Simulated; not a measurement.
Species: Am V. Configuration: [Xe] 4f14 5d10 5f5 6s1 6p6 6d1 (not the ground configuration).

Calculated with a radial shooting solver on a logarithmic mesh with Libxc functionals: Dirac Kohn-Sham, LDA (Slater exchange, Perdew-Wang correlation), spin-unpolarised, spherical densities, finite nucleus; open shells fill j = l - 1/2 first; Fermi nuclear charge, rms radius 5.9048 fm.

Energy parts (eV):
total: -829298.81
kinetic: 1031895.65
electron-nucleus: -2151642.92
Hartree: 303815.03
exchange-correlation: -13366.57

Orbitals (lengths in bohr, moments of r in powers of bohr; r(max) is where P^2 peaks; r(90%) holds 90 % of the orbital's charge):
orbital  occ.  eigenvalue (eV)      <r>    r(max)   <1/r>  r(90%)  small-component weight
1s1/2       2        -125035.4  0.01303  0.007671   129.7  0.0242                1.37e-01
2s1/2       2        -23682.09  0.05383   0.04625   33.04  0.0854                3.25e-02
2p1/2       2        -22898.78  0.04334   0.03266   33.06  0.0737                3.28e-02
2p3/2       4        -18409.38  0.05399   0.04200   23.65  0.0878                2.73e-02
3s1/2       2        -6075.370   0.1403    0.1308   11.98   0.207                1.12e-02
3p1/2       2        -5710.766   0.1315    0.1207   11.91   0.199                1.12e-02
3p3/2       4        -4667.835   0.1506    0.1392   9.412   0.226                9.59e-03
3d3/2       4        -4083.252   0.1295    0.1067   9.319   0.201                9.49e-03
3d5/2       6        -3875.306   0.1351    0.1115   8.833   0.209                9.10e-03
4s1/2       2        -1611.137   0.3041    0.2904   5.145   0.436                4.13e-03
4p1/2       2        -1443.862   0.3016    0.2858   5.041   0.437                4.03e-03
4p3/2       4        -1167.241   0.3390    0.3214   4.181   0.489                3.41e-03
4d3/2       4        -899.1505   0.3343    0.3085   4.006   0.495                3.20e-03
4d5/2       6        -848.7864   0.3453    0.3186   3.835   0.510                3.05e-03
4f5/2       6        -495.5828   0.3313    0.2685   3.582   0.512                2.71e-03
4f7/2       8        -482.0901   0.3367    0.2728   3.517   0.519                2.65e-03
5s1/2       2        -399.6146   0.6262    0.5976   2.313   0.884                1.38e-03
5p1/2       2        -332.5934   0.6481    0.6122   2.204   0.922                1.28e-03
5p3/2       4        -263.9065   0.7274    0.6849   1.880    1.03                1.06e-03
5d3/2       4        -164.9391   0.8041    0.7332   1.664    1.17                8.62e-04
5d5/2       6        -154.6206   0.8312    0.7565   1.598    1.21                8.13e-04
5f5/2       5         -48.4911    1.157    0.9261   1.131    1.80                4.35e-04
5f7/2       0         -47.0665    1.181    0.9427   1.106    1.84                4.19e-04
6s1/2       1         -94.8329    1.344     1.248   1.000    1.90                3.59e-04
6p1/2       2         -74.0953    1.472     1.345  0.9026    2.10                2.99e-04
6p3/2       4         -61.3870    1.672     1.525  0.7752    2.38                2.34e-04
6d3/2       1         -36.3541    2.148     1.903  0.5921    3.11                1.41e-04
6d5/2       0         -35.0541    2.218     1.969  0.5714    3.20                1.32e-04
7s1/2       0         -33.0046    2.850     2.697  0.4530    3.98                9.28e-05
7p1/2       0         -27.0495    3.190     3.017  0.4044    4.47                7.70e-05
7p3/2       0         -24.1364    3.519     3.359  0.3648    4.92                6.64e-05

The highest occupied level is 6d3/2 at -36.354 eV. The configuration is held as typed, so some empty levels lie below it. The density falls to 0.001 e/bohr^3 at r = 3.52 bohr. Summed over all electrons, <r^2> = 48.80 bohr^2, which gives a Langevin (diamagnetic) susceptibility term of -38.7 x 10^-6 cm^3/mol.

The run behind this took 0.2 s of wall time on one thread (processor not recorded).
